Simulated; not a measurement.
A set of 12 reactions (ligand exchange), with CCSD(T)/CBS values in kJ/mol:

```csv
reaction,ΔE
`F[SiH]([SiH3])P` + `BNC` → `BN(C)[SiH3]` + `F[SiH2]P`,-36.9
`[NH2][AlH][SeH]` + HBr → `[NH2][AlH][Br]` + H₂Se,-45.9
`FC(F)=N[SiH3]` + `N[SiH2]S` → `N[SiH2]S[SiH3]` + `N=C(F)F`,-15.2
`[CH3][AlH][SiH2]S[SiH3]` + `CC(N)N` → `CC(N)N[SiH3]` + `[CH3][AlH][SiH2]S`,36.7
`F[SiH2]C(F)S` + `OC[SeH]` → `F[SiH2]OC[SeH]` + `FCS`,-125.3
`[SiH3][AlH][Cl]` + `O=C(O)O` → `O=C(O)O[SiH3]` + `[AlH2][Cl]`,-74.4
`C=[CH][AlH][Cl]` + CH₃SH → `C[S][AlH][Cl]` + `C=C`,-100.4
`[SiH3][BH][AlH][SiH3]` + `OBCl` → `[SiH3]OBCl` + `[BH2][AlH][SiH3]`,-88.4
`O[SiH2][SiH]([SiH3])Cl` + `OC1=CS1` → `[SiH3]OC1=CS1` + `O[SiH2][SiH2]Cl`,-86.5
`C[SiH2]CCCl` + `[BH2][AlH][OH]` → `[BH2][AlH][O][SiH2]C` + `CCCl`,-121.5
`C=[CH][SnH]([CH3])[F]` + CH₃SH → `C[S][SnH]([CH3])[F]` + `C=C`,-79.2
`B[S][GeH3]` + `C[SiH2]N` → `C[SiH2][NH][GeH3]` + `BS`,29.0
```

Isolated molecules relaxed with PBE0-D4/def2-TZVP; ΔE leaves out vibrations. CCSD(T)/CBS adds triple-zeta CCSD(T) − MP2 to the extrapolated MP2 energy (def2 sets, frozen cores). This one scheme is used for every species. Functionals use def2-TZVPP. B3LYP here is the variant with VWN-RPA as its local correlation; programs differ in this. def2 core potentials past Kr. For Br, Ge, Se, Sn outer-core shells are correlated without core-valence functions, which leaves a few kJ/mol of doubt a bond. Scalar relativity is left out up to krypton. Each species was taken in one conformer, which may not be the lowest. Close contacts that the SMILES don't draw, and that count in the energies: H···Al 1.98 Å in `[CH3][AlH][SiH2]S[SiH3]`.

**Question.** Give the mean, mean absolute and largest difference (level minus CCSD(T)/CBS, kJ/mol) for: PBE-D4, r2SCAN-D4, PBE0-D4, B3LYP-D4, ωB97X-V, r2SCAN, HF/def2-TZVPP, SCS-MP2/def2-TZVPP, CCSD/def2-TZVPP, CCSD(T)/def2-TZVPP, HF/def2-QZVPP, MP2/def2-QZVPP, SCS-MP2/def2-QZVPP, MP2/CBS(def2). (An estimate is asked.)

**Answer.** The program gave:
```
             level   mean  mean absolute  largest
            PBE-D4   12.4           13.9     27.0
         r2SCAN-D4    3.7            5.0     10.8
           PBE0-D4    8.4            9.8     20.6
          B3LYP-D4    0.2            3.0     -7.8
           ωB97X-V    1.1            2.5     -5.0
            r2SCAN    3.7            5.1     10.9
     HF/def2-TZVPP  -12.7           15.7    -33.7
SCS-MP2/def2-TZVPP   -5.0            7.2    -12.8
   CCSD/def2-TZVPP   -1.4            3.9     -9.6
CCSD(T)/def2-TZVPP    0.2            2.0      6.1
     HF/def2-QZVPP  -13.6           16.9    -34.4
    MP2/def2-QZVPP   -3.2            3.8     -9.7
SCS-MP2/def2-QZVPP   -5.4            6.6    -13.0
     MP2/CBS(def2)   -3.0            4.2     -9.0
```

The largest T1 diagnostic in the set is 0.015, for `BS` (customary mark 0.02).

CCSD(T)/CBS is a level of theory with its own doubt, and the functionals carry their triple-zeta basis error, so these figures describe this set and don't rank the functionals.

Wall times of runs on species here (2 to 15 atoms): PBE-D4/def2-TZVPP single point (46 runs), 0.4 to 6 s each on 2 to 4 threads, plus one NVIDIA H100 GPU for one of the runs; B3LYP-D4/def2-TZVPP single point (46 runs), 0.5 to 8.5 s each on 2 to 4 threads, plus one NVIDIA H100 GPU for one of the runs; wB97X-V/def2-TZVPP single point (46 runs), 0.9 to 14 s each on 2 to 4 threads, plus one NVIDIA H100 GPU for one of the runs; CCSD(T)/def2-QZVPP single point (8 runs), 4.3 s to 4.8 min each on 2 to 4 threads, plus one NVIDIA H100 GPU for 2 of the runs; PBE0-D4/def2-TZVP relaxation (46 runs), 1.8 to 97 s each on 2 to 4 threads, plus one NVIDIA H100 GPU for one of the runs; PBE0-D4/def2-TZVP vibrational analysis (37 runs), 2.9 s to 3.8 min each on 2 to 4 threads, plus one NVIDIA H100 GPU for one of the runs. They ran on various AMD EPYC, Arm Neoverse and Intel Xeon processors (where recorded). Some hosts and some GPUs were shared, and the program was a development build.
